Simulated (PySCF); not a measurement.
C₄H₃NO, SMILES N#CC1=CCO1. The structure is a stationary point at B3LYP-D3(BJ)/def2-SVP. The structure was generated by enumeration, and PubChem lists no compound with its InChIKey, so it may never have been made.

Computed with B3LYP-D3(BJ)/def2-SVP (PySCF 2.14.0).

Harmonic wavenumbers (cm⁻¹): 175, 188, 417, 565, 615, 663, 711, 923, 933, 978, 1051, 1106, 1160, 1217, 1316, 1451, 1666, 2370, 3068, 3136, 3294. Rotational constants (GHz): 13.87, 2.520, 2.163; symmetry number 1.

Work out the zero-point energy and the ideal-gas rigid-rotor harmonic-oscillator thermochemistry at 298.15 K and 1 atm.

ZPE = ½ Σ hcν = ½ × 27001 cm⁻¹ = 161.50 kJ/mol. H − E(el) = 177.43 kJ/mol. Entropy in J/(mol K): translation 163.56, rotation 108.18, vibration 32.38, total 304.12. G − E(el) = 86.75 kJ/mol. Cp = 81.83 J/(mol K).
